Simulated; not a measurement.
Born–Oppenheimer molecular dynamics of BH7OSi3 (12 atoms, charge 0, multiplicity 1). It starts at the highest image of a converged band. Of that band: Neighbouring images differ by up to 2.0 eV, so the band resolves the path poorly. A vibrational analysis at the climbing image gives one clearly imaginary mode, 996i cm⁻¹: a first-order saddle point.

Method: RKS PBE-D4/STO-3G.

- ensemble: NVE (velocity Verlet)
- time step: 0.5 fs
- steps asked: 200
- starting velocities drawn for: 300 K
- seed: 9607

Frames 2.5 fs apart, positions in Å.

Velocities at 30.0 fs (Å/ps):

```
O -5.64 0.14 -3.57
Si 0.84 -2.49 0.57
B 3.86 8.41 9.94
Si 0.51 1.96 1.39
Si -0.59 0.10 -3.68
H 28.66 -27.46 54.66
H -42.76 18.81 1.14
H 14.08 -17.24 -23.19
H -6.89 -14.90 10.98
H 2.31 -45.51 -11.50
H 23.96 10.26 -12.65
H 7.70 -4.55 -21.28
```

```xyz
12
Properties=species:S:1:pos:R:3 time_fs=30.0 energy_less_start_eV=-0.404 T=614
O -0.236 0.912 2.852
Si 0.400 0.218 1.480
B -0.388 -1.439 0.984
Si -0.739 -0.479 -0.571
Si 0.741 -0.134 -2.226
H 0.179 1.853 3.000
H 1.117 0.064 0.339
H -1.173 -2.097 1.528
H -2.086 -0.281 -1.078
H 2.005 -0.737 -1.902
H 0.217 -0.746 -3.459
H 0.976 1.286 -2.475
12
Properties=species:S:1:pos:R:3 time_fs=32.5 energy_less_start_eV=-0.776 T=900
O -0.250 0.916 2.846
Si 0.399 0.208 1.481
B -0.379 -1.417 1.011
Si -0.738 -0.474 -0.567
Si 0.739 -0.133 -2.235
H 0.250 1.785 3.134
H 1.127 0.176 0.288
H -1.146 -2.152 1.480
H -2.111 -0.327 -1.055
H 2.013 -0.849 -1.932
H 0.281 -0.717 -3.486
H 0.998 1.272 -2.530
12
Properties=species:S:1:pos:R:3 time_fs=35.0 energy_less_start_eV=-1.221 T=1243
O -0.264 0.926 2.846
Si 0.395 0.190 1.480
B -0.374 -1.396 1.039
Si -0.738 -0.468 -0.564
Si 0.738 -0.134 -2.244
H 0.316 1.705 3.250
H 1.295 0.412 0.208
H -1.126 -2.213 1.460
H -2.139 -0.388 -1.037
H 1.990 -0.926 -1.968
H 0.335 -0.688 -3.514
H 1.030 1.256 -2.580
12
Properties=species:S:1:pos:R:3 time_fs=37.5 energy_less_start_eV=-1.200 T=1228
O -0.276 0.942 2.851
Si 0.393 0.170 1.473
B -0.375 -1.384 1.063
Si -0.738 -0.464 -0.562
Si 0.739 -0.135 -2.254
H 0.375 1.599 3.329
H 1.464 0.709 0.254
H -1.093 -2.240 1.463
H -2.149 -0.459 -1.018
H 1.927 -0.952 -2.003
H 0.361 -0.671 -3.553
H 1.075 1.241 -2.613
12
Properties=species:S:1:pos:R:3 time_fs=40.0 energy_less_start_eV=-1.252 T=1269
O -0.288 0.961 2.857
Si 0.396 0.154 1.464
B -0.380 -1.384 1.077
Si -0.740 -0.460 -0.560
Si 0.740 -0.137 -2.264
H 0.441 1.483 3.373
H 1.540 0.983 0.466
H -1.053 -2.224 1.496
H -2.137 -0.532 -0.998
H 1.871 -0.951 -2.021
H 0.353 -0.659 -3.586
H 1.130 1.225 -2.622
12
Properties=species:S:1:pos:R:3 time_fs=42.5 energy_less_start_eV=-1.590 T=1529
O -0.299 0.981 2.863
Si 0.404 0.146 1.454
B -0.387 -1.395 1.076
Si -0.741 -0.458 -0.559
Si 0.739 -0.138 -2.276
H 0.520 1.368 3.393
H 1.500 1.165 0.807
H -1.038 -2.196 1.574
H -2.121 -0.599 -0.986
H 1.874 -0.962 -2.010
H 0.313 -0.646 -3.591
H 1.191 1.211 -2.601
12
Properties=species:S:1:pos:R:3 time_fs=45.0 energy_less_start_eV=-1.643 T=1569
O -0.308 0.999 2.867
Si 0.416 0.148 1.447
B -0.393 -1.417 1.059
Si -0.743 -0.458 -0.556
Si 0.737 -0.139 -2.288
H 0.585 1.246 3.380
H 1.379 1.235 1.193
H -1.059 -2.165 1.695
H -2.118 -0.653 -0.991
H 1.918 -0.981 -1.979
H 0.248 -0.631 -3.567
H 1.251 1.200 -2.557
12
Properties=species:S:1:pos:R:3 time_fs=47.5 energy_less_start_eV=-1.031 T=1098
O -0.315 1.014 2.870
Si 0.427 0.157 1.446
B -0.398 -1.448 1.031
Si -0.744 -0.460 -0.553
Si 0.736 -0.142 -2.300
H 0.610 1.127 3.343
H 1.292 1.258 1.527
H -1.079 -2.096 1.815
H -2.126 -0.683 -1.013
H 1.942 -0.977 -1.954
H 0.165 -0.617 -3.538
H 1.299 1.193 -2.497
12
Properties=species:S:1:pos:R:3 time_fs=50.0 energy_less_start_eV=-0.629 T=787
O -0.321 1.025 2.873
Si 0.434 0.169 1.450
B -0.402 -1.487 1.001
Si -0.745 -0.463 -0.549
Si 0.737 -0.146 -2.309
H 0.610 1.034 3.322
H 1.329 1.303 1.757
H -1.073 -1.975 1.886
H -2.126 -0.681 -1.046
H 1.917 -0.946 -1.954
H 0.075 -0.606 -3.522
H 1.325 1.188 -2.434
12
Properties=species:S:1:pos:R:3 time_fs=52.5 energy_less_start_eV=-0.456 T=654
O -0.331 1.030 2.874
Si 0.440 0.184 1.458
B -0.404 -1.526 0.971
Si -0.746 -0.467 -0.547
Si 0.738 -0.150 -2.314
H 0.594 0.978 3.352
H 1.462 1.315 1.855
H -1.056 -1.834 1.903
H -2.110 -0.643 -1.086
H 1.876 -0.922 -1.977
H -0.001 -0.590 -3.512
H 1.322 1.186 -2.379
12
Properties=species:S:1:pos:R:3 time_fs=55.0 energy_less_start_eV=-0.714 T=852
O -0.341 1.029 2.873
Si 0.445 0.202 1.470
B -0.399 -1.558 0.944
Si -0.747 -0.472 -0.545
Si 0.736 -0.154 -2.317
H 0.548 0.962 3.426
H 1.624 1.237 1.808
H -1.064 -1.717 1.895
H -2.088 -0.575 -1.130
H 1.875 -0.949 -2.013
H -0.042 -0.560 -3.496
H 1.292 1.190 -2.341
12
Properties=species:S:1:pos:R:3 time_fs=57.5 energy_less_start_eV=-1.185 T=1216
O -0.352 1.023 2.870
Si 0.451 0.223 1.486
B -0.386 -1.577 0.922
Si -0.748 -0.477 -0.544
Si 0.731 -0.159 -2.316
H 0.466 0.980 3.517
H 1.762 1.063 1.644
H -1.111 -1.646 1.871
H -2.073 -0.483 -1.177
H 1.908 -1.018 -2.067
H -0.049 -0.518 -3.482
H 1.242 1.203 -2.325
```

Of the whole run (100 fs, mean temperature of the second half 1081 K): The conserved energy stayed within 0.26 meV per atom of its start (net change -0.014 meV per atom), so the integration is sound. The system heated up, since it started high on the potential surface and ran downhill. A run of 0.1 ps of so small a system gives no equilibrium averages. The orbitals stay closed-shell, which can raise the energy where a bond breaks towards radicals; this wasn't checked here. Limits of this set-up: minimal basis.

Run time: 9.3 min on 1 thread of Arm Neoverse V1 (shared host), peak memory 0.1 GiB.
